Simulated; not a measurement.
Two isomers of CH8FNSi2: A = `C[SiH2]N[SiH2]F`, B = `C[SiH](F)[SiH2]N`.

Calculated with an electronic-structure code (gas phase, PBE0-D4/def2-TZVP geometries, no zero-point term in ΔE). CCSD(T)/CBS adds triple-zeta CCSD(T) − MP2 to the extrapolated MP2 energy (def2 sets, frozen cores). Functionals use def2-TZVPP. B3LYP here is the variant with VWN-RPA as its local correlation; programs differ in this. Each species was taken in one conformer, which may not be the lowest.

A:

```xyz
13

C    -0.719    0.506    1.951
Si   -0.412    0.987    0.176
N    -0.319   -0.383   -0.889
Si    1.066   -1.064   -1.610
F     1.807   -2.112   -0.648
H    -0.765    1.394    2.587
H     0.080   -0.142    2.320
H    -1.666   -0.030    2.055
H    -1.506    1.891   -0.278
H     0.893    1.686    0.043
H    -1.174   -0.910   -1.007
H     0.669   -1.829   -2.814
H     2.047    0.006   -1.886
```

B:

Z-matrix (Å, degrees):
```
C
Si 1 1.864
H 1 1.093 2 110.8
H 1 1.092 2 111.6 3 -120.7
H 1 1.094 2 109.9 3 119.0
F 2 1.612 1 108.5 3 58.0
Si 2 2.349 1 111.9 3 178.5
H 2 1.489 1 109.4 3 -57.9
N 7 1.729 2 106.7 1 45.1
H 7 1.488 2 111.6 1 161.5
H 7 1.498 2 109.5 1 -80.6
H 9 1.008 7 119.5 2 -58.1
H 9 1.008 7 119.1 2 161.5
```

Problem. Which is lower in electronic energy at CCSD(T)/CBS, and by how much? (An estimate is asked.)

Solution. Computed: A, by 22.9 kcal/mol.

Problem. Give E(B) − E(A) in kcal/mol with CCSD/def2-TZVPP, HF/def2-TZVPP, B3LYP-D4, r2SCAN-D4, MP2/def2-TZVPP, B2PLYP, PBE-D4. (Best estimate.)

Solution. Computed: CCSD/def2-TZVPP 23.5, HF/def2-TZVPP 25.8, B3LYP-D4 21.6, r2SCAN-D4 21.2, MP2/def2-TZVPP 25.0, B2PLYP 23.1, PBE-D4 17.6. None reverses the order clearly.

Problem. Does the order hold for the free energy at 298.15 K (harmonic terms from PBE0-D4)? (Best estimate.)

Solution. The program gave: Yes: G(B) − G(A) = +23.3 kcal/mol, for one conformer each. Modes under 60 cm⁻¹, often nearly free rotors, make the harmonic entropy too high.

Largest T1 diagnostic: 0.011.

In def2-TZVPP, CCSD(T) changes the Hartree–Fock value by −2.6 kcal/mol (the triples alone add −0.3 kcal/mol) and MP2 changes it by −0.8 kcal/mol. From PBE to PBE0 (25 % exact exchange), in def2-TZVPP and without D4, E(B) − E(A) moves by +1.7 kcal/mol.

Wall-clock times of runs on species here (13 atoms): PBE-D4/def2-TZVPP single point (2 runs), 1.6 to 3.3 s each; PBE0-D4/def2-TZVPP single point (2 runs), 2.1 to 3.8 s each; r2SCAN-D4/def2-TZVPP single point (2 runs), 2.7 to 6 s each; PBE0-D4/def2-TZVP relaxation (2 runs), 24 to 53 s each; PBE0-D4/def2-TZVP vibrational analysis (2 runs), 1.8 to 3.1 min each; CCSD(T)/def2-TZVPP single point (2 runs), 1.7 to 4.4 min each. They ran on 4 threads of Arm Neoverse V1 or Intel Xeon Platinum 8581C (where recorded). Some hosts were shared, so the times are rough. The program was a development build.
